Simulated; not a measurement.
Pu III, configuration [Rn] 5f6.

All-electron calculation, scalar-relativistic Kohn-Sham, r2SCAN, spin-unpolarised, spherical densities, finite nucleus; meta-GGA in the generalised Kohn-Sham scheme; Fermi nuclear charge, rms radius 5.8948 fm. Program: a radial shooting solver on a logarithmic mesh with Libxc functionals.

Energy parts (Ry):
| part | energy |
|---|---|
| total | -59103.9395 |
| kinetic | 70048.7860 |
| electron-nucleus | -150027.7437 |
| Hartree | 21856.3252 |
| exchange-correlation | -981.3070 |

Orbitals (lengths in bohr, moments of r in powers of bohr; r(90%) holds 90 % of the orbital's charge):
orbital	occ.	eigenvalue (Ry)	<r^2>	<1/r>	r(90%)	<r>
1s	2	-8990.629	0.0002464	127.4	0.0245	0.01322
2s	2	-1698.466	0.003668	30.08	0.0868	0.05548
2p	6	-1401.192	0.003317	24.83	0.0851	0.05199
3s	2	-433.5901	0.02347	11.08	0.210	0.1431
3p	6	-351.2053	0.02538	9.607	0.221	0.1478
3d	10	-281.7020	0.02120	8.880	0.208	0.1347
4s	2	-113.1436	0.1078	4.835	0.442	0.3092
4p	6	-86.15975	0.1263	4.239	0.481	0.3336
4d	10	-59.61261	0.1377	3.826	0.511	0.3460
4f	14	-31.82079	0.1355	3.482	0.526	0.3406
5s	2	-26.06078	0.4596	2.186	0.904	0.6414
5p	6	-17.65950	0.5847	1.884	1.03	0.7219
5d	10	-8.90495	0.8098	1.570	1.23	0.8442
5f	6	-1.09017	2.377	0.9801	2.26	1.380
6s	2	-4.65728	2.270	0.9253	2.03	1.425
6p	6	-2.67575	3.477	0.7315	2.54	1.759

The highest occupied level is 5f at -14.832 eV. For comparison, the ionisation energy in NIST's Atomic Spectra Database is 21.1 eV (semi-empirical). In exact Kohn-Sham theory the highest level is minus the ionisation energy, but local and semilocal functionals leave it too shallow, through self-interaction and a potential that decays too fast; potentials with the right tail come closer. Summed over all electrons, <r^2> = 56.87 bohr^2, which gives a Langevin (diamagnetic) susceptibility term of -45 x 10^-6 cm^3/mol.

Beside tabulated values, note that spin-unpolarised runs miss the spin-polarisation part of the exchange energy of open shells, and scalar-relativistic runs lack spin-orbit coupling.

Run time: the calculation behind this took 0.16 s of wall time on one thread (processor not recorded).
